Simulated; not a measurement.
CoF(CO)4 (CoC₄O₄F), relaxed as a singlet with RKS r2SCAN-D4/def2-SVP, starting from the GFN2-xTB geometry. Force threshold 0.02 eV/Å.

Start:

```xyz
10

Co   -0.005   -0.012   -0.090
F    -0.254    0.484    1.642
C     0.217   -0.480   -1.760
O     0.355   -0.781   -2.849
C     1.562    0.914    0.213
O     2.350    1.498    0.778
C    -1.573    0.932   -0.250
O    -2.481    1.546    0.036
C    -0.059   -1.669    0.723
O    -0.112   -2.432    1.558
```

Q: Estimate the energy that the relaxation releases and the steps that it takes.

A: 0.21 eV, in 9 steps; 24 s on 4 threads of Arm Neoverse V2 on a shared host. No frequencies were taken in this run, so the end may be a saddle point.

Q: Does the start keep its bonding and symmetry?

A: By distances, no bond broke or formed. The bond that changes most is Co1–F2, from 1.82 to 1.86 Å (atoms count from 1). Point group Cs at the start, C3v at the end, both within 0.05 Å.

Q: Predict the relaxed structure.

A: 
Cartesian coordinates in Å:
```
Co -0.0095 0.0194 0.0678
F -0.2567 0.5238 1.8408
C 0.2240 -0.4574 -1.6084
O 0.3761 -0.7678 -2.6999
C 1.5439 0.9558 0.2351
O 2.4730 1.5702 0.4856
C -1.5616 0.9369 -0.1920
O -2.5310 1.5398 -0.2025
C -0.0932 -1.6662 0.7531
O -0.1650 -2.6544 1.3203
```
Bond lengths: 4 × C–Co 1.76 to 1.82 Å; 4 × C–O 1.14 Å; 1 × Co–F 1.86 Å.
